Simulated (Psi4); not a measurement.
H$_{3}$Cl$_{2}$GaO (SMILES O.[Cl][GaH][Cl]), singlet, at a GFN2-xTB geometry (such geometries of metal compounds can be far from the true shape); PBE/pcseg-2 in Psi4 1.11.

Here is a job for Psi4.
```
memory 2 GB

molecule mol {
0 1
  Ga    0.373021   -0.201404   -0.225844
  H     1.617941   -0.366566   -1.110534
  Cl    0.623845   -0.051307    1.850631
  Cl   -1.491149   -0.784675   -0.988642
  O     0.202399    1.981425   -0.662559
  H    -0.489405    2.325314   -1.239811
  H     0.432776    2.645077   -0.001829
}

set basis pcseg-2
set reference rks

energy('pbe')
print_variables()
```

Output, abridged:

```
   => Loading Basis Set <=

    Name: PCSEG-2
    Role: ORBITAL
    Keyword: BASIS

         ---------------------------------------------------------
                                   SCF
               by Justin Turney, Rob Parrish, Andy Simmonett
                          and Daniel G. A. Smith
                              RKS Reference
         ---------------------------------------------------------

  ==> Geometry <==

    Molecular point group: c1
    Full point group: C1

    Geometry (in Angstrom), charge = 0, multiplicity = 1:

       Center              X                  Y                   Z               Mass
    ------------   -----------------  -----------------  -----------------  -----------------
         GA           0.371798916470    -0.158443700113    -0.236030012567    68.925573500000
         H            1.616718916470    -0.323605700113    -1.120720012567     1.007825032230
         CL           0.622622916470    -0.008346700113     1.840444987433    34.968852682000
         CL          -1.492371083530    -0.741714700113    -0.998828012567    34.968852682000
         O            0.201176916470     2.024385299887    -0.672745012567    15.994914619570
         H           -0.490627083530     2.368274299887    -1.249997012567     1.007825032230
         H            0.431553916470     2.688037299887    -0.012015012567     1.007825032230

  Running in c1 symmetry.

  Rotational constants: A =      0.11899  B =      0.06435  C =      0.04968 [cm^-1]
  Rotational constants: A =   3567.18647  B =   1929.02765  C =   1489.37436 [MHz]
  Nuclear repulsion =  459.992657850576506

  Charge       = 0
  Multiplicity = 1
  Electrons    = 76
  Nalpha       = 38
  Nbeta        = 38

  ==> Algorithm <==

  SCF Algorithm Type is DF.
  DIIS enabled.
  MOM disabled.
  Fractional occupation disabled.
  Guess Type is SAD.
  Energy threshold   = 1.00e-06
  Density threshold  = 1.00e-06
  Integral threshold = 1.00e-12

  ==> Primary Basis <==

  Basis Set: PCSEG-2
    Blend: PCSEG-2
    Number of shells: 67
    Number of basis functions: 183
    Number of Cartesian functions: 207
    Spherical Harmonics?: true
    Max angular momentum: 3

  ==> DFT Potential <==

   => LibXC <=

    Version 7.1.2
    S. Lehtola, C. Steigemann, M. J. T. Oliveira, and M. A. L. Marques,  SoftwareX 7, 1–5 (2018) (10.1016/j.softx.2017.11.002)

   => Composite Functional: PBE <=

    PBE GGA Exchange-Correlation Functional

[...]
   @DF-RKS iter   5: -2921.77957680787904   -4.32933e-01   5.76692e-04 DIIS/ADIIS
   @DF-RKS iter   6: -2921.78397651512705   -4.39971e-03   2.99824e-04 DIIS/ADIIS
   @DF-RKS iter   7: -2921.78551457334970   -1.53806e-03   7.83256e-05 DIIS
   @DF-RKS iter   8: -2921.78561764852157   -1.03075e-04   1.98921e-05 DIIS
   @DF-RKS iter   9: -2921.78562232734521   -4.67882e-06   4.50374e-06 DIIS
   @DF-RKS iter  10: -2921.78562264249604   -3.15151e-07   6.22551e-07 DIIS
  Energy and wave function converged.

  ==> Post-Iterations <==

   Electrons on quadrature grid:
      Ntotal   =   75.9999863808 ; deviation = -1.362e-05

    Orbital Energies [Eh]
    ---------------------

    Doubly Occupied:

[...]
    Virtual:

[...]
     183A     32.334124

    Final Occupation by Irrep:
              A
    DOCC [    38 ]
    NA   [    38 ]
    NB   [    38 ]

  @DF-RKS Final Energy: -2921.78562264249604

   => Energetics <=

    Nuclear Repulsion Energy =            459.9926578505765065
    One-Electron Energy =               -4979.7814047709198348
    Two-Electron Energy =                1738.6289537852051126
    DFT Exchange-Correlation Energy =    -140.6258295073580769
    Empirical Dispersion Energy =           0.0000000000000000
    VV10 Nonlocal Energy =                  0.0000000000000000
    Total Energy =                      -2921.7856226424960369

Computation Completed

Properties will be evaluated at   0.000000,   0.000000,   0.000000 [a0]

Properties computed using the SCF density matrix

 Multipole Moments:

 ------------------------------------------------------------------------------------
     Multipole            Electronic (a.u.)      Nuclear  (a.u.)        Total (a.u.)
 ------------------------------------------------------------------------------------

 L = 1.  Multiply by 2.5417464519 to convert [e a0] to [Debye]
 Dipole X            :          0.2802453           -0.1755392            0.1047061
 Dipole Y            :         -4.4992752            6.1699365            1.6706613
 Dipole Z            :          0.9533862           -1.4629012           -0.5095150
 Magnitude           :                                                    1.7497651

 ------------------------------------------------------------------------------------

  Variable Map:
  ----------------------------------------------------------------------------
[...]
  Array Variable Map:
  ----------------------------------------------------------------------------
[...]
[...]
```
